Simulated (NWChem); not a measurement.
```
           SMILES         formula  geometry optimised at
-  --------------  --------------  ---------------------
A  [OH][SnH2][Cl]         SnH3OCl          PBE0/def2-SVP
B          C[Te]O          CH4OTe          PBE0/def2-SVP
C       [GeH][Cl]  GeHCl, singlet  PBE0-D3(BJ)/def2-TZVP
D    [F][SnH2][F]          SnH2F2          PBE0/def2-SVP
```

Problem. Rank by vertical ionisation energy (ΔSCF), lowest first, as NWChem gives it at LRC-wPBEh/def2-SVPD; def2 core potentials past Kr. Flexible species stand in one conformer each, which need not be the lowest.

Solution. B (8.30 eV), C (9.61 eV), A (11.14 eV), D (12.48 eV)
